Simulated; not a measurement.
[VO4]3- (VO4³⁻). Total charge -3; singlet. Geometry r2SCAN-D4/def2-SVPD, basis def2-TZVPD.

Cartesian coordinates in Å:
```
V 0.000 0.000 0.000
O 1.742 -0.026 -0.074
O -0.602 1.346 -0.932
O -0.509 0.168 1.660
O -0.632 -1.489 -0.654
```

| run | HOMO (eV) | LUMO (eV) |
| --- | --- | --- |
| A | 5.76 | 10.51 |
| B | 7.94 | 9.81 |
| C | 6.85 | 9.97 |
| D | 9.07 | 9.51 |
| E | 8.09 | 9.67 |
| F | 8.97 | 9.23 |

A multiply charged anion in the gas phase is held together partly by the finite basis.

The runs used BHLYP, LDA (SPW92), PBE0, r2SCAN, r2SCAN0, ωB97X-V. Estimate which is which.

A ωB97X-V (range-separated); B r2SCAN0 (25 % exact exchange); C BHLYP (50 % exact exchange); D r2SCAN (0 % exact exchange); E PBE0 (25 % exact exchange); F LDA (SPW92) (0 % exact exchange). Exact exchange lowers occupied and raises empty levels; among semilocal functionals meta-GGAs tend to open the gap a little, and such runs are hard to tell apart. The gap grows from 0.27 eV (LDA (SPW92)) to 4.75 eV (ωB97X-V). A triplet lies near this restricted singlet, and broken spin symmetry wasn't tried. At ωB97X-V/def2-TZVPD, r2SCAN0-D4/def2-TZVPD, BHLYP-D4/def2-TZVPD, r2SCAN-D4/def2-TZVPD and others the highest occupied level of the charge -3 singlet lies above zero (up to 9.07 eV). The electron is either unbound and held by the finite basis, or the level is raised by self-interaction error.

Time and hardware: 6 timed runs behind this (inputs of 5 atoms) took 5.5 to 18 s of wall time each (median 10 s), on 4 threads of Intel Xeon at 2.5 GHz. Of these: r2SCAN-D4/def2-TZVPD single point, 8.5 s; BHLYP-D4/def2-TZVPD single point, 10 s; r2SCAN0-D4/def2-TZVPD single point, 11 s; wB97X-V/def2-TZVPD single point, 18 s. This isn't a like-for-like benchmark. The hosts were shared, and the program was a development build.
